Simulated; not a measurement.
Polarisabilities and homonuclear dispersion coefficients (atomic units). Code: a radial shooting solver on a logarithmic mesh with Libxc functionals. Model: scalar-relativistic Kohn-Sham, LB94 model potential, spin-polarised, spherical densities, finite nucleus; open shells are filled with parallel spins first (spin-orbit coupling, left out, can overturn this in heavy ions); Fermi nuclear charge, rms radius of each element as measured or else 0.836 A^(1/3) + 0.57 fm. Response by self-consistent Sternheimer equations with the Hartree and adiabatic LDA kernel, the relativistic mass of each level held fixed and spin-orbit coupling left out. For heavy and open-shell atoms this level of theory can miss by tens of per cent. "Uncoupled" leaves out the induced potential. Quadrupole and octupole values are given only where no p, d or f shell is open.

species      configuration  alpha1 (bohr^3)  alpha1, uncoupled  alpha2 (bohr^5)  alpha3 (bohr^7)     C6     C8  recommended alpha1
Te2+     [Kr] 4d10 5s2 5p2            13.96              23.34                -                -  91.75      -                   -
Ne                    [Ne]            2.594              2.986            7.248            40.87  6.110  85.23    2.6611 +/- 3e-05
Re       [Xe] 4f14 5d5 6s2            48.35              98.11                -                -  532.6      -            62 +/- 3
Co            [Ar] 3d7 4s2            39.65              70.91                -                -  294.4      -            55 +/- 4
Bi                [Hg] 6p3            49.07              73.35                -                -  570.2      -            48 +/- 4
B+                [He] 2s2            10.92              21.28            29.56            178.0  28.81  539.3                   -
Po+               [Hg] 6p3            24.91              39.04                -                -      -      -                   -

Recommended values: Schwerdtfeger and Nagle, table of static dipole polarisabilities (2023 update), measured or computed.

Timing: 7 timed runs behind this took 0.18 to 2.2 s of wall time each (median 1.4 s), on one thread (processor not recorded).
